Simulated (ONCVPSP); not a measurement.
## Plane-wave convergence, ONCV potential for Np (Z = 93)

| Property | Result |
| --- | --- |
| Element | Np (Z = 93) |
| Generator | ONCVPSP 4.0.1 |
| Type | optimised norm-conserving Vanderbilt (ONCV) |
| Functional | BLYP |
| Relativity | scalar-relativistic |
| Frozen core | [Xe] 4f14 5d10 |
| Valence charge | 15 |
| Reference configuration | 5f4 6s2 6p6 6d1 7s2 |
| Partial waves | 6s+7s: rc 2.20 bohr, ncon 3, nbas 7, qcut 4.2 1/bohr, 2 projectors; 6p: rc 2.35 bohr, ncon 4, nbas 8, qcut 6 1/bohr, 3 projectors, debl 2.3 Ha; 6d: rc 3.45 bohr, ncon 4, nbas 9, qcut 4.6 1/bohr, 3 projectors, debl 3.5 Ha; 5f: rc 1.40 bohr, ncon 4, nbas 9, qcut 10.8 1/bohr, 2 projectors, debl 1.3 Ha |
| Local potential | polynomial inside 0.95 bohr (lpopt 5, dvloc0 0 Ha) |
| Core correction | none |

For each optimised wave give the share of its norm inside rc, the residual kinetic energy above qcut (Ha) and the cutoffs (Ha) for errors of 10, 1, 0.1 and 0.01 mHa per electron.

```json
{"wave": "6s", "norm inside rc": "0.941", "residual KE": "1.7e-04", "10 mHa": "4.6", "1 mHa": "7.1", "0.1 mHa": "12.9", "0.01 mHa": "42.5"}
{"wave": "7s", "norm inside rc": "0.063", "residual KE": "1.7e-04", "10 mHa": "2.6", "1 mHa": "7.0", "0.1 mHa": "10.0", "0.01 mHa": "33.2"}
{"wave": "6p", "norm inside rc": "0.842", "residual KE": "5.6e-07", "10 mHa": "7.8", "1 mHa": "11.5", "0.1 mHa": "13.9", "0.01 mHa": "15.9"}
{"wave": "p projector 2", "norm inside rc": "0.141", "residual KE": "6.1e-06", "10 mHa": "8.8", "1 mHa": "12.9", "0.1 mHa": "15.5", "0.01 mHa": "17.5"}
{"wave": "p projector 3", "norm inside rc": "0.155", "residual KE": "1.6e-04", "10 mHa": "11.6", "1 mHa": "15.4", "0.1 mHa": "20.0", "0.01 mHa": "35.8"}
{"wave": "6d", "norm inside rc": "0.637", "residual KE": "4.2e-09", "10 mHa": "3.6", "1 mHa": "5.1", "0.1 mHa": "6.5", "0.01 mHa": "7.7"}
{"wave": "d projector 2", "norm inside rc": "0.186", "residual KE": "4.1e-05", "10 mHa": "5.8", "1 mHa": "7.5", "0.1 mHa": "9.9", "0.01 mHa": "15.2"}
{"wave": "d projector 3", "norm inside rc": "0.145", "residual KE": "7.7e-03", "10 mHa": "10.0", "1 mHa": "18.1", "0.1 mHa": "38.8", "0.01 mHa": "45.1"}
{"wave": "5f", "norm inside rc": "0.591", "residual KE": "2.4e-05", "10 mHa": "40.5", "1 mHa": "48.4", "0.1 mHa": "54.4", "0.01 mHa": "89.9"}
{"wave": "f projector 2", "norm inside rc": "0.127", "residual KE": "1.9e-05", "10 mHa": "38.4", "1 mHa": "47.3", "0.1 mHa": "54.1", "0.01 mHa": "61.2"}
```

The occupied waves need 48 Ha and 54 Ha for 1 and 0.1 mHa. Note: ghosts flagged at negative energy: s at -375.6 eV, p at -99.1 eV; GHOST(+) flagged for d at 99.2 eV. A true bound ghost makes a file unfit for plane-wave use. 1 of 4 tests not solved or not reliable.

Time and hardware: the ONCVPSP run behind this took 9 s of wall time on one thread (processor not recorded). Command: `oncvpsp.x < Np.dat > Np.out`.
